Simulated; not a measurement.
Pa81+, 10 electrons, occupied as [Ne].

All-electron calculation, scalar-relativistic Kohn-Sham, SCAN, spin-polarised, spherical densities, finite nucleus; meta-GGA in the generalised Kohn-Sham scheme; Fermi nuclear charge, rms radius 5.6995 fm. Program: a radial shooting solver on a logarithmic mesh with Libxc functionals.

Energy parts (eV):
part                       energy
total                  -480089.69
kinetic                 593482.92
electron-nucleus      -1097124.42
Hartree                  28474.47
exchange-correlation     -4922.66

Orbitals (lengths in bohr, moments of r in powers of bohr; r(max) is where P^2 peaks; r(90%) holds 90 % of the orbital's charge):
orbital  occ.  eigenvalue (eV)  r(90%)      <r^2>       <r^4>    r(max)
1s          2        -121345.6  0.0256  0.0002696   2.068e-07  0.008284
2s          2        -28939.37  0.0895   0.003922  0.00002663   0.04877
2p          6        -25482.00  0.0866   0.003446  0.00002332   0.04140

The highest occupied level is 2p at -25482 eV. The electron density at the nucleus is 6.072e+06 e/bohr^3 (large components only). Summed over all electrons, <r^2> = 0.02906 bohr^2, which gives a Langevin (diamagnetic) susceptibility term of -0.023 x 10^-6 cm^3/mol.

Cost: the run behind this needed 0.07 s (wall time) on one thread (processor not recorded).
